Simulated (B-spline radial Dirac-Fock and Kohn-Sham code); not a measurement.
Compton profile of No⁷⁵⁺

System: nobelium as No⁷⁵⁺, [Ar] 3d9.

Level of theory: the impulse approximation on Dirac-Fock orbitals of the configuration average with a finite nucleus; a radial atomic solver. pz is in atomic units of momentum; subshell profiles are per electron, for a selection of subshells; open shells are spread over both j values by their weights.

```tsv
pz	J total	J 1s1/2	J 2p3/2	J 3s1/2	J 3d5/2
0	0.5989	0.00624	0.0134	0.0480	0.0212
1.2	0.5972	0.00624	0.0134	0.0472	0.0212
1.4	0.5965	0.00624	0.0134	0.0469	0.0212
1.6	0.5958	0.00624	0.0134	0.0466	0.0212
1.8	0.5950	0.00624	0.0134	0.0463	0.0212
2	0.5941	0.00624	0.0134	0.0459	0.0212
2.5	0.5914	0.00623	0.0134	0.0447	0.0212
3	0.5881	0.00623	0.0134	0.0433	0.0212
4	0.5796	0.00622	0.0134	0.0400	0.0212
5	0.5686	0.00621	0.0134	0.0362	0.0211
7	0.5392	0.00618	0.0134	0.0277	0.0211
10	0.4792	0.00612	0.0132	0.0161	0.0205
15	0.3593	0.00597	0.0126	0.00581	0.0175
20	0.2520	0.00576	0.0114	0.00391	0.0126
30	0.1233	0.00524	0.00800	0.00314	0.00448
40	0.06547	0.00463	0.00480	0.00127	0.00131
60	0.02346	0.00337	0.00142	0.000152	0.000122
100	0.006111	0.00158	0.000136	0.000102	2.80e-06
```

J(0) = 0.5989. The 3p3/2 subshell gives the largest part, 21 %.

Mean momentum ⟨p⟩ by subshell (a.u.): 1s1/2 138, 2s1/2 49.1, 2p1/2 63.0, 2p3/2 46.9, 3s1/2 24.5, 3p1/2 29.0, 3p3/2 24.4, 3d3/2 29.0, 3d5/2 27.7.

Values without a named source are computed, but for edge energies of neutral atoms, which are taken from tables.
